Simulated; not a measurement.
Results of a calculation; reference values are marked as such.
All-electron atom: neutral lanthanum in [Xe] 5d1 6s2. Code: a radial shooting solver on a logarithmic mesh with Libxc functionals. Model: scalar-relativistic Kohn-Sham, r2SCAN, spin-polarised, spherical densities, finite nucleus; open shells are filled with parallel spins first (spin-orbit coupling, left out, can overturn this in heavy ions); meta-GGA in the generalised Kohn-Sham scheme; Fermi nuclear charge, rms radius 4.855 fm.

Normalised radial functions P(r) = r R(r), r in bohr:

r,5s up,5s down,5d up
0.002663,0.0716,0.0721,0.0000
0.00427,0.0991,0.0998,0.0001
0.0069,0.1282,0.1290,0.0003
0.01106,0.1444,0.1454,0.0010
0.01774,0.1213,0.1221,0.0034
0.02843,0.0255,0.0257,0.0110
0.04595,-0.1398,-0.1408,0.0331
0.07367,-0.2316,-0.2332,0.0822
0.1181,-0.0276,-0.0278,0.1533
0.1893,0.3205,0.3226,0.1698
0.306,0.0749,0.0754,-0.0005
0.4906,-0.5000,-0.5033,-0.2533
0.7865,0.0378,0.0385,-0.1675
1.261,0.9081,0.9128,0.3023
2.038,0.6449,0.6411,0.6162
3.267,0.1293,0.1245,0.5045
5.237,0.0066,0.0066,0.2409
8.396,0.0000,0.0000,0.0535
13.57,0.0000,0.0000,0.0037

5s up: eigenvalue -40.249 eV, 4 radial nodes at r = 0.0309, 0.122, 0.323, 0.773 bohr, <r> = 1.57 bohr, 90 % of the charge inside 2.25 bohr. 5s down: eigenvalue -39.944 eV, 4 radial nodes at r = 0.0309, 0.122, 0.323, 0.773 bohr, <r> = 1.56 bohr, 90 % of the charge inside 2.24 bohr. 5d up: eigenvalue -3.333 eV, 2 radial nodes at r = 0.306, 0.951 bohr, <r> = 2.97 bohr, 90 % of the charge inside 4.73 bohr.

The run behind this took 0.3 s of wall time on one thread (processor not recorded).
